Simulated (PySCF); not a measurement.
Telling isomers of C₆H₈NP apart by NMR

[PySCF 2.14: NMR shieldings at PBE0/pcSseg-1/GIAO; GFN2-xTB structure; a single conformation; no solvent model; non-relativistic Hamiltonian; fast rotation and ring inversion assumed for equivalent nuclei]

References, each an isolated molecule treated in the same way: 1H (σ = 31.72 ppm), 13C (σ = 186.93 ppm) against TMS. Splittings of carbon signals by F and P are missing where no couplings were computed. Where no couplings were computed, multiplicities follow the n + 1 count of equivalent neighbours, and m marks all less simple cases (inequivalent or close neighbours, rings, F or P nearby). Shifts are as computed. Against solution values, carbons near 30 ppm lie about +3 ppm off and those near 130 ppm about +5 ppm. Of 1211 compounds with measured shifts, 218 miss one by over three times the rms of a fit or turn the order of signals round; such compounds aren't used in these exercises.

(1) Tabulate the signals of `Cc1nccpc1C`, `Cc1cpcnc1C` and their relative energies.

(2) What is the quickest way to tell Cc1nccpc1C from Cc1cpcnc1C?

Results:

(1) 
| SMILES | carbon types | δC | δH | E rel. (kcal/mol) |
| --- | --- | --- | --- | --- |
| Cc1nccpc1C | 2×C 2×CH 2×CH3 | 169.4, 164.3, 154.9, 154.8, 28.8, 26.7 | 9.19 (m, 1H), 8.66 (m, 1H), 2.81 (s, 3H), 2.76 (m, 3H) | 0.0 |
| Cc1cpcnc1C | 2×C 2×CH 2×CH3 | 188.8, 173.9, 160.4, 136.9, 28.9, 26.7 | 10.51 (m, 1H), 9.37 (m, 1H), 2.77 (s, 3H), 2.47 (s, 3H) | 1.3 |

Energies are electronic energies at PBE0/pcSseg-1 on these geometries, without zero-point or thermal terms, each for the one conformer computed, which needn't be the lowest.

(2) Both give the same number of carbon signals, with the same numbers of each carbon type, so the positions decide. The first has an aromatic CH next to a ring nitrogen at 154.8 ppm, the second an aromatic CH next to a ring nitrogen at 188.8 ppm. Their most deshielded carbons lie at 169.4 and 188.8 ppm. In the proton spectra the most deshielded non-exchanging signals are 9.19 (m, 1H) and 10.51 (m, 1H).

Time and hardware: of two timed runs behind this (PBE0/pcSseg-1 NMR shielding; inputs of 16 atoms), the shorter took 68 s of wall time and the longer 80 s, on one thread (processor not recorded).
